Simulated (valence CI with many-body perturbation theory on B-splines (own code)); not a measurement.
Th75+: one-electron terms

Computed by relativistic CI+MBPT: five valence electrons over a frozen Dirac-Fock core [Ne], a basis of 11 s, 11 p, 10 d, 8 f, 5 g, 2 h functions for each j, with the one-electron correlation potential Σ1, the two-electron term Σ2, the three-electron term Σ3, Breit, model QED; selected CI, second order for the rest, scaled by the run's own slope (own B-spline code, finite nucleus).

No measured spectrum was set against this ion. As an estimate, large intervals hold to a few tenths of a per cent, small ones and those within an open d or f shell to about a per cent. Among the levels kept, up to 3300 cm⁻¹ of a level comes from second order outside the variational space, and about a tenth of that is noise between levels of different J, which matters for small intervals.

These are the spectroscopic orbitals of the CI (the correlating ones are not listed), shaped by the core and the other valence electrons. h is the expectation value of the core's Dirac-Fock operator, without the valence repulsion; Σ1 is computed up to l = 3 at one energy for each symmetry, that of its lowest orbital but kept below the first core excitation, so for empty shells it is not the orbital's own correlation shift; Breit and QED include the response of the core.

```
Orbital  h (hartree)  Σ1 (cm⁻¹)  Breit (cm⁻¹)  QED (cm⁻¹)  ⟨r⟩ (bohr)
  3s1/2      -423.92      -8252         98801       87105      0.1424
  4s1/2      -229.04      -2768         37655       34572      0.2665
  5s1/2      -142.87      -1268         17762       16835      0.4309
  6s1/2      -97.477       -691          9878        9442      0.6345
  7s1/2        -70.7       -419          6054        5815      0.8775
  8s1/2      -53.601       -274          3976        3831       1.160
  3p1/2      -415.77     -10994        166410       12239      0.1328
  4p1/2      -225.67      -3643         63674        4853      0.2587
  5p1/2      -141.19      -1678         30101        2385      0.4244
  6p1/2      -96.523       -917         16797        1345      0.6294
  7p1/2      -70.108       -557         10317         831      0.8738
  8p1/2      -53.209       -364          6788         549       1.157
  3p3/2      -379.94      -8229         79601       16334      0.1472
  4p3/2      -211.01      -2926         31378        6641      0.2781
  5p3/2      -133.84      -1389         17665        3317      0.4488
  6p3/2      -92.335       -772          9998        1890      0.6588
  7p3/2        -67.5       -475          6202        1177      0.9083
  8p3/2      -51.478       -313          4112         783       1.197
  3d3/2      -371.02     -10785         71511       -1458      0.1250
  4d3/2      -207.58      -3110         26293        -317      0.2580
  5d3/2      -132.16      -1398         12566        -106      0.4304
  6d3/2      -91.384       -761          7017       -45.5      0.6422
  7d3/2       -66.91       -463          4321       -22.9      0.8934
  3d5/2      -363.21      -8674         33931        2389      0.1293
  4d5/2      -204.22      -2480         12174        1224      0.2633
  5d5/2      -130.43      -1118          6047         666      0.4369
  6d5/2      -90.385       -610          3382         396      0.6499
  7d5/2      -66.281       -372          2087         253      0.9023
  4f5/2      -202.45      -2488          2628        -473      0.2284
  5f5/2      -129.54      -1218          1803        -242      0.4033
  6f5/2      -89.879       -688          1100        -139      0.6174
  7f5/2      -65.966       -427           732       -87.3      0.8710
  4f7/2      -200.99      -2265           883         296      0.2311
  5f7/2      -128.79      -1099           598         151      0.4064
  6f7/2      -89.441       -619           348        88.0      0.6210
  7f7/2       -65.69       -384           231        55.7      0.8751
  5g7/2      -128.59                     59.3        -125      0.3569
  6g7/2       -89.33                     58.8       -73.7      0.5719
  7g7/2       -65.62                     45.2       -46.8      0.8265
  5g9/2      -128.16                     15.2        96.5      0.3588
  6g9/2      -89.075                     15.0        55.8      0.5740
  7g9/2      -65.459                     11.0        35.0      0.8289
  6h9/2      -89.046                                           0.5095
 6h11/2      -88.878                                           0.5110
```

Among the shells of the start configuration 3s2 3p3, Σ1 is largest in size for 3p1/2, where it is 0.012 % of h.

Lowest root of each symmetry, sizes in configuration state functions:

```csv
J,Parity,Roots,Reference,Variational,Second order,Change by selected CI (cm⁻¹),Change by second order (cm⁻¹)
1/2,even,16,87,31999,448904,-22549,-718
3/2,even,24,138,31996,1020945,-27438,-1005
5/2,even,21,149,31998,1120127,-27445,-1481
7/2,even,13,118,31999,1169381,-25087,-1895
9/2,even,6,80,31996,867348,-25512,-1215
11/2,even,1,37,32000,393706,-22583,-529
13/2,even,1,15,31991,246129,-27425,-304
1/2,odd,18,94,31999,521461,-22304,-756
3/2,odd,29,153,31990,979472,-22258,-1168
5/2,odd,26,158,31978,1321731,-20674,-1892
7/2,odd,19,131,31992,1202459,-23998,-2503
9/2,odd,10,83,31997,892996,-23285,-1482
11/2,odd,3,43,31987,691433,-23224,-795
```

The run behind this took 2.8 min on one thread of Arm Neoverse V1. The host was shared with other jobs.
